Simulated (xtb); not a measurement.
The xtb input:
```
$ xtb mol.xyz --gfn 2 --uhf 1 --opt --json

# file mol.xyz
5

C     -0.01811155    -0.08816466    -0.31692791
C      0.04135599     0.24631406     1.00664894
F      1.10477153    -0.26409079    -1.04544662
F     -1.09017343    -0.23251299    -1.07015845
N     -0.01297871     0.43544286     2.13948811
```

Question: What total energy at the end of the optimisation does GFN2-xTB (xtb) give?

Answer: -16.5457 Eh

Question: Predict the dipole moment from GFN2-xTB.

Answer: 1.33 D
